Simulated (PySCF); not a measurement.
C2H7ClOSi, SMILES C[C@@H](O)[SiH2]Cl. Heavy atoms are numbered as in [CH3:1][C@@H:2]([OH:3])[SiH2:4][Cl:5]. Hydrogens are named by the atom that carries them.

Geometry: PBE-D3(BJ)/def2-SVP. The structure was generated by enumeration; whether it is a known compound was not checked. Other conformers were not sampled.

The numbers are results of HF/def2-TZVP (PySCF), not measurements.

ESP charges are fitted to the potential on shells at 1.4 to 2.0 van der Waals radii. Atomic charges (e), one atom of each kind:

```
atom        Mulliken  meta-Löwdin  ESP fit  Löwdin    IAO
----------  --------  -----------  -------  ------  -----
C1 (CH3)       -0.35        -0.28    -0.65   -0.30  -0.37
C2 (CH)         0.01        -0.06     0.44   -0.47  -0.14
O3 (OH)        -0.53        -0.57    -0.68   -0.07  -0.59
Si4 (SiH2)      0.52         0.82     0.09    0.09   0.97
Cl5            -0.32        -0.34    -0.16    0.16  -0.36
H on C1         0.10         0.08     0.16    0.11   0.11
H on C2         0.09         0.10     0.07    0.14   0.13
H on O3         0.33         0.33     0.42    0.18   0.35
H on Si4       -0.04        -0.13    -0.01   -0.05  -0.17
```

Computed Mayer and Wiberg (Löwdin basis) orders of the bonds:
```
bond     Mayer  Wiberg
-------  -----  ------
C1–C2     0.98    1.28
C2–O3     0.90    1.51
C2–Si4    1.00    1.06
Si4–Cl5   1.06    1.75
```
